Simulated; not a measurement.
Question: The mean radii <r> (bohr) of the occupied orbitals of an atom or ion are listed with their occupations. Calculated with a radial shooting solver on a logarithmic mesh with Libxc functionals: scalar-relativistic Kohn-Sham, PBE, spin-polarised, spherical densities, finite nucleus; Fermi nuclear charge, rms radius of each element as measured or else 0.836 A^(1/3) + 0.57 fm.

orbital  occ.      <r>
1s down     1  0.01087
1s up       1  0.01087
2s up       1  0.04558
2s down     1  0.04558
2p up       3  0.04465
2p down     3  0.04465
3s up       1   0.1184
3s down     1   0.1184
3p up       3   0.1263
3p down     3   0.1263
3d up       5   0.1159
3d down     5   0.1159
4s up       1   0.2530
4s down     1   0.2530
4p up       3   0.2796
4p down     3   0.2796
4d up       5   0.2886
4d down     5   0.2886
4f up       7   0.2762
4f down     7   0.2762
5s up       1   0.5059
5s down     1   0.5059
5p up       3   0.5794
5p down     3   0.5794
5d up       5   0.6616
5d down     5   0.6614
6s up       1    1.079
6s down     1    1.075
6p up       3    1.348
6p down     3    1.340
5f up       7   0.8591
5f down     7   0.8545
6d up       2    1.881

Name the element and its charge. Open shells, if any, are filled with parallel spins first.

Answer: Z = 106, seaborgium, charge +4: Sg4+ in [Rn] 5f14 6d2. The 1s radius gives Z: for a bare nucleus <r> = (2 gamma + 1)/(2Z) with gamma = sqrt(1 - (Z/c)^2), 0.0107 bohr for Z = 106, and screening makes it slightly larger (0.01087 here). The occupations add up to 102, and the charge is Z minus that.

The calculation behind this took 0.36 s (wall time) on one thread (processor not recorded).
